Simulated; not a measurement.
Reactions of `C=[CH][Al]([OH])[OH]`.

Computed with an electronic-structure code on PBE0-D4/def2-TZVP structures; ΔE is electronic, products minus reactants. CBS: MP2 limit from def2 TZ/QZ plus the TZ coupled-cluster correction, frozen cores. This one scheme is used for every species, atoms too. Functionals use def2-TZVPP. Open shells (•) are unrestricted, without spin–orbit coupling. Spin–orbit coupling would lower the free atoms: a little for Al, C, O. Bonds to Br are less sure, by a few kJ/mol each and by 10 to 20 or more in all where they break to atoms, as the def2 sets lack core-valence functions. Scalar relativity is left out up to krypton. Each species was taken in one conformer, which may not be the lowest.

```csv
reaction,PBE-D4 (eV),CCSD(T)/CBS(def2) (eV)
`C=[CH][Al]([OH])[OH]` + CH₃NH₂ → `C[NH][Al]([OH])[OH]` + `C=C`,-0.70,-0.79
`C=[CH][Al]([OH])[OH]` + `BrC1B[SiH2]1` → `[OH][Al]([OH])[CH]1B[SiH2]1` + `C=CBr`,-0.67,-0.68
`C=[CH][Al]([OH])[OH]` + H₂O → `[OH][Al]([OH])[OH]` + `C=C`,-1.21,-1.30
`C=[CH][Al]([OH])[OH]` + `N[SiH2]S` → `C=CN[SiH2]S` + `[OH][AlH][OH]`,0.30,0.46
`C=[CH][Al]([OH])[OH]` + NH₃ → `[NH2][Al]([OH])[OH]` + `C=C`,-0.71,-0.81
`C=[CH][Al]([OH])[OH]` + H₂ → `C=[CH][AlH][OH]` + H₂O,1.19,1.24
`C=[CH][Al]([OH])[OH]` + H₂ → `[OH][AlH][OH]` + `C=C`,-0.09,-0.12
`C=[CH][Al]([OH])[OH]` + `FCOCS` → `[OH][Al]([OH])[SH]` + `C=CCOCF`,-1.24,-1.31
`C=[CH][Al]([OH])[OH]` + HBr → `[OH][Al]([OH])[Br]` + `C=C`,-1.51,-1.59
`C=[CH][Al]([OH])[OH]` → Al• + 2 C• + 5 H• + 2 O•,42.67,42.13
```

Largest T1 diagnostic: 0.018, for Al•.

Wall times of runs on species here (2 to 13 atoms): PBE-D4/def2-TZVPP single point (21 runs), 0.1 to 11 s each; PBE0-D4/def2-TZVPP single point (21 runs), 0.05 to 12 s each; PBE0-D4/def2-TZVP relaxation (21 runs), 0.15 to 96 s each; PBE0-D4/def2-TZVP vibrational analysis (17 runs), 0.15 s to 6.6 min each. They ran on 2 to 4 threads of various AMD EPYC, Arm Neoverse and Intel Xeon processors (where recorded). Some hosts were shared, so the times are rough. The program was a development build.
